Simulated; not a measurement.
A set of 12 reactions (ligand exchange), with CCSD(T)/CBS values in kJ/mol:

```json
{"reaction": "`[CH3][Al]([CH3])[BH][SiH3]` + `[OH][Sn]([F])([F])[F]` → `[F][Sn]([F])([F])[O][SiH3]` + `[BH2][Al]([CH3])[CH3]`", "ΔE": "-102.1"}
{"reaction": "`[NH2][Zn][AlH][F]` + `N=C=O` → `O=C=[N][AlH][F]` + `[NH2][ZnH]`", "ΔE": "-112.3"}
{"reaction": "`B/C=N/C` + `[OH][Al]([OH])[F]` → `B[O][Al]([OH])[F]` + `C=NC`", "ΔE": "-132.0"}
{"reaction": "`[F][GeH2][Cl]` + CH₃NH₂ → `C[NH][GeH2][Cl]` + H–F", "ΔE": "33.6"}
{"reaction": "`C[N]([GeH3])BF` + `[CH3][Al]([OH])[F]` → `[CH3][Al]([F])[O][GeH3]` + `CNBF`", "ΔE": "-31.1"}
{"reaction": "`[SiH3][O][GaH2]` + `C[O][Al]([OH])[F]` → `C[O][Al]([F])[O][SiH3]` + `[OH][GaH2]`", "ΔE": "-6.9"}
{"reaction": "`FBSCF` + `C[Si](C)(C)O` → `C[Si](C)(C)OBF` + `FCS`", "ΔE": "-80.5"}
{"reaction": "`C[SiH2][SiH](O)O` + `NCF` → `C[SiH2]NCF` + `O[SiH2]O`", "ΔE": "-62.0"}
{"reaction": "`[BH2][InH][F]` + `C[NH][ZnH]` → `B[N](C)[ZnH]` + `[F][InH2]`", "ΔE": "-169.5"}
{"reaction": "`CC(C)[SiH3]` + `C[O][Al]([OH])[OH]` → `C[O][Al]([OH])[O][SiH3]` + `CCC`", "ΔE": "-120.4"}
{"reaction": "`C=C[SiH2][Si](O)(O)F` + `O[SiH3]` → `C=C[SiH2]O[SiH3]` + `O[SiH](O)F`", "ΔE": "-125.4"}
{"reaction": "`O[SiH2]OCF` + `O[Si](O)(O)O` → `O[SiH2]O[Si](O)(O)O` + `OCF`", "ΔE": "-29.4"}
```

Computed with an electronic-structure code on PBE0-D4/def2-TZVP structures; ΔE is electronic, products minus reactants. CCSD(T)/CBS adds triple-zeta CCSD(T) − MP2 to the extrapolated MP2 energy (def2 sets, frozen cores). This one scheme is used for every species. DFT in def2-TZVPP. B3LYP here is the variant with VWN-RPA as its local correlation; programs differ in this. def2 core potentials past Kr. For Ga, Ge, In, Sn outer-core shells are correlated without core-valence functions, which leaves a few kJ/mol of doubt a bond. Scalar relativity is left out up to krypton. Each species was taken in one conformer, which may not be the lowest.

**Question.** Give the mean, mean absolute and largest difference (level minus CCSD(T)/CBS, kJ/mol) for: PBE-D4, B3LYP-D4, ωB97X-V, ωB97M-V, r2SCAN, PBE0, B3LYP, SCS-MP2/def2-TZVPP, CCSD(T)/def2-TZVPP, HF/def2-QZVPP, MP2/def2-QZVPP, SCS-MP2/def2-QZVPP, HF/CBS(def2), CCSD/CBS(def2). (Estimate.)

**Answer.** The program gave:
```csv
level,mean,mean absolute,largest
PBE-D4,11.5,12.2,31.7
B3LYP-D4,-0.1,3.9,10.7
ωB97X-V,1.3,3.2,13.4
ωB97M-V,-0.3,2.9,11.3
r2SCAN,2.6,5.1,15.1
PBE0,6.8,8.1,20.1
B3LYP,0.5,5.4,21.0
SCS-MP2/def2-TZVPP,-4.8,6.3,-13.0
CCSD(T)/def2-TZVPP,-1.0,1.9,-5.9
HF/def2-QZVPP,-13.5,19.1,-34.8
MP2/def2-QZVPP,-3.1,3.9,-11.0
SCS-MP2/def2-QZVPP,-4.6,5.8,-13.1
HF/CBS(def2),-13.7,19.3,-35.1
CCSD/CBS(def2),-1.6,2.8,-4.9
```

The largest T1 diagnostic in the set is 0.018, for `N=C=O` (customary mark 0.02).

CCSD(T)/CBS is a level of theory with its own doubt, and the functionals carry their triple-zeta basis error, so these figures describe this set and don't rank the functionals.

Wall-clock times of runs on species here (2 to 17 atoms): PBE-D4/def2-TZVPP single point (48 runs), 0.2 to 8 s each on 2 to 8 threads, plus one NVIDIA H100 GPU for 6 of the runs; wB97X-V/def2-TZVPP single point (48 runs), 0.4 to 19 s each on 2 to 8 threads, plus one NVIDIA H100 GPU for 6 of the runs; MP2/def2-QZVPP single point (35 runs), 2.5 to 41 s each on 2 to 8 threads, plus one NVIDIA H100 GPU for 7 of the runs; PBE0-D4/def2-TZVP vibrational analysis (38 runs), 1.2 s to 4.1 min each on 2 to 8 threads, plus one NVIDIA H100 GPU for 2 of the runs. They ran on various AMD EPYC, Arm Neoverse and Intel Xeon processors (where recorded). Some hosts and some GPUs were shared with other jobs. The program was a development build.
